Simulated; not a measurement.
Reactions of BF$_{2}$H$_{3}$OSi, SMILES `FB(F)O[SiH3]`.

Gas-phase electronic energies from the program, PBE0-D4/def2-TZVP geometries. CBS: MP2 limit from def2 TZ/QZ plus the TZ coupled-cluster correction, frozen cores. This one scheme is used for every species. Each species was taken in one conformer, which may not be the lowest.

(1) Order these by ΔE at CCSD(T)/CBS, lowest first. (Best estimate.)
A. `FB(F)O[SiH3]` + ethanol → `CCOB(F)F` + silanol
B. `FB(F)O[SiH3]` + `O[SiH2][SiH3]` → `[SiH3]O[SiH2][SiH3]` + `OB(F)F`
C. `FB(F)O[SiH3]` → `B[Si](O)(F)F`
D. `FB(F)O[SiH3]` → `OB(F)F` + `[SiH2]`
E. `FB(F)O[SiH3]` + CH₃OH → `COB(F)O[SiH3]` + H–F
F. `FB(F)O[SiH3]` + `N=C(O)F` → `O/C(F)=N/[SiH3]` + `OB(F)F`
G. `FB(F)O[SiH3]` → `O[SiH2]B(F)F`
H. `FB(F)O[SiH3]` + HCl → `FB(F)Cl` + silanol

Largest T1 diagnostic: 0.014, for `[SiH2]`.

Answers

(1) B (-4.5 kcal/mol), A (-0.7 kcal/mol), E (+1.3 kcal/mol), F (+9.0 kcal/mol), H (+13.9 kcal/mol), C (+33.3 kcal/mol), G (+37.7 kcal/mol), D (+77.1 kcal/mol).

Wall-clock times of runs on species here: PBE0-D4/def2-TZVP vibrational analysis (17 runs), 0.9 s to 4.2 min each. They ran on 2 to 4 threads of various AMD EPYC, Arm Neoverse and Intel Xeon processors (where recorded). Some shared hosts; development build.
